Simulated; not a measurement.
Task: Valence configurations of Bk+ (all share [Rn]). All-electron calculation, Dirac Kohn-Sham, BLYP, spin-unpolarised, spherical densities, finite nucleus; open shells fill j = l - 1/2 first; Fermi nuclear charge, rms radius 5.82 fm (estimated from 0.836 A^(1/3) + 0.57 fm). Program: a radial shooting solver on a logarithmic mesh with Libxc functionals. Order these by energy: 5f6 6d2 7s1 7p1; 5f7 6d2 7p1; 5f8 7s1 7p1; 5f7.5 6d1 7s1.5; 5f7 7s2 7p1; 5f9 7p1; 5f7 6d1 7s2; 5f9 7s1; 5f8 6d1 7s1; 5f9 6d1.

Result: From the lowest, in eV above it: 5f9 7s1 0.000; 5f9 6d1 2.506; 5f8 6d1 7s1 3.242; 5f9 7p1 3.414; 5f7.5 6d1 7s1.5 5.041; 5f8 7s1 7p1 5.323; 5f7 6d1 7s2 7.901; 5f7 7s2 7p1 11.401; 5f7 6d2 7p1 12.950; 5f6 6d2 7s1 7p1 21.437. NIST lists [Rn] 5f9 7s1 as the ground configuration; this level of theory agrees among the configurations tried. The energies are those of spherical spin-averaged densities, not of single terms.

Time and hardware: 10 timed runs behind this needed 0.17 to 0.19 s of wall time each (median 0.19 s), on one thread (processor not recorded).
